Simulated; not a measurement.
Reaction (isomerisation): `C[SiH]1[AlH][GeH2]1` → `[CH2]1[AlH][GeH2][SiH2]1`

Isolated molecules relaxed with PBE0-D4/def2-TZVP; ΔE leaves out vibrations. CBS: MP2 limit from def2 TZ/QZ plus the TZ coupled-cluster correction, frozen cores. DFT in def2-TZVPP. B3LYP here is the variant with VWN-RPA as its local correlation; programs differ in this. For Ge outer-core shells are correlated without core-valence functions, which leaves a few kJ/mol of doubt a bond. Scalar relativity is left out up to krypton.

CCSD(T)/CBS gives -82.4 kJ/mol.

Question: Another level gave -88.7 kJ/mol. Which?
A. CCSD/def2-TZVPP
B. SCS-MP2/def2-TZVPP
C. PBE0-D4/def2-TZVPP
D. B3LYP-D4/def2-TZVPP

Answer: B. SCS-MP2/def2-TZVPP -88.7, CCSD/def2-TZVPP -84.2, PBE0-D4 -73.0, B3LYP-D4 -79.5 kJ/mol.

Largest T1 diagnostic among the species: 0.013.

From PBE to PBE0 (25 % exact exchange), in def2-TZVPP and without D4, ΔE moves by −8.1 kJ/mol. The D4 term adds −5.0 kJ/mol with B3LYP and −2.4 kJ/mol with PBE0; it sums over pairs of atoms, weighted by their polarisabilities, and B3LYP, whose exchange is more repulsive, gets the larger term.

CCSD(T)/CBS has its own doubt, a few kJ/mol and more with outer-core shells, so smaller differences from it don't rank the levels.

Wall times of runs on species here (11 atoms): PBE0-D4/def2-TZVPP single point (2 runs), 3.9 to 6.5 s each; B3LYP-D4/def2-TZVPP single point (2 runs), 6 to 9 s each; CCSD(T)/def2-TZVPP single point (2 runs), 2.5 to 3.6 min each; PBE0-D4/def2-TZVP vibrational analysis, 3.4 min. They ran on 4 threads of Arm Neoverse V1. The hosts were shared with other jobs. The program was a development build.
